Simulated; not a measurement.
Results of a calculation; reference values are marked as such.
Tc2+, 41 electrons, occupied as [Ar] 3d10 4s1 4p6 4d5 5p1 (not the ground configuration).

Code: a radial shooting solver on a logarithmic mesh with Libxc functionals. Model: Dirac Kohn-Sham, PBE, spin-unpolarised, spherical densities, finite nucleus; open shells fill j = l - 1/2 first; Fermi nuclear charge, rms radius 4.4112 fm.

Energy parts (eV):
part                       energy
total                 -116532.326
kinetic                121042.105
electron-nucleus      -280614.913
Hartree                 46512.888
exchange-correlation    -3472.406

Orbitals (lengths in bohr, moments of r in powers of bohr):
1s1/2: occ. 2; eigenvalue (eV) -20884.44; <r^2> 0.001586; <1/r> 44.71; <r^4> 6.519e-06; small-component weight 2.46e-02
2s1/2: occ. 2; eigenvalue (eV) -3001.181; <r^2> 0.02632; <1/r> 10.20; <r^4> 0.001196; small-component weight 5.07e-03
2p1/2: occ. 2; eigenvalue (eV) -2769.548; <r^2> 0.01983; <1/r> 10.18; <r^4> 0.0007909; small-component weight 5.08e-03
2p3/2: occ. 4; eigenvalue (eV) -2651.276; <r^2> 0.02119; <1/r> 9.668; <r^4> 0.0008904; small-component weight 4.91e-03
3s1/2: occ. 2; eigenvalue (eV) -544.1050; <r^2> 0.1974; <1/r> 3.508; <r^4> 0.06021; small-component weight 1.37e-03
3p1/2: occ. 2; eigenvalue (eV) -455.0613; <r^2> 0.1946; <1/r> 3.409; <r^4> 0.06171; small-component weight 1.32e-03
3p3/2: occ. 4; eigenvalue (eV) -435.2707; <r^2> 0.2046; <1/r> 3.286; <r^4> 0.06803; small-component weight 1.27e-03
3d3/2: occ. 4; eigenvalue (eV) -277.7504; <r^2> 0.1888; <1/r> 3.103; <r^4> 0.06848; small-component weight 1.16e-03
3d5/2: occ. 6; eigenvalue (eV) -273.9448; <r^2> 0.1920; <1/r> 3.072; <r^4> 0.07066; small-component weight 1.14e-03
4s1/2: occ. 1; eigenvalue (eV) -96.9564; <r^2> 1.239; <1/r> 1.311; <r^4> 2.297; small-component weight 3.27e-04
4p1/2: occ. 2; eigenvalue (eV) -70.5791; <r^2> 1.462; <1/r> 1.197; <r^4> 3.325; small-component weight 2.81e-04
4p3/2: occ. 4; eigenvalue (eV) -67.5085; <r^2> 1.534; <1/r> 1.162; <r^4> 3.665; small-component weight 2.70e-04
4d3/2: occ. 4; eigenvalue (eV) -28.1163; <r^2> 2.679; <1/r> 0.8802; <r^4> 12.91; small-component weight 1.65e-04
4d5/2: occ. 1; eigenvalue (eV) -27.7600; <r^2> 2.725; <1/r> 0.8720; <r^4> 13.36; small-component weight 1.63e-04
5p1/2: occ. 1; eigenvalue (eV) -15.2723; <r^2> 11.39; <1/r> 0.4038; <r^4> 193.3; small-component weight 4.39e-05
5p3/2: occ. 0; eigenvalue (eV) -14.9025; <r^2> 11.86; <1/r> 0.3945; <r^4> 209.3; small-component weight 4.23e-05

The highest occupied level is 5p1/2 at -15.272 eV. The density falls to 0.001 e/bohr^3 at r = 4.17 bohr. The electron density at the nucleus is 1e+05 e/bohr^3.

The calculation behind this took 0.11 s of wall time on one thread (processor not recorded).
